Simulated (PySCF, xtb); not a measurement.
BH2Cl, SMILES BCl.

GFN2-xTB in xtb at its own geometry gives an orbital gap of 3.86 eV and a dipole moment of 0.99 D.

Coordinates come from a B3LYP-D3(BJ)/def2-TZVP optimisation.

### Question
What does HF/def2-TZVPD run with PySCF give? (An estimate is asked for; the answer gives what the named calculation found.)

### Answer
gap 13.30 eV (levels -11.99 and 1.31 eV), dipole 0.96 D.
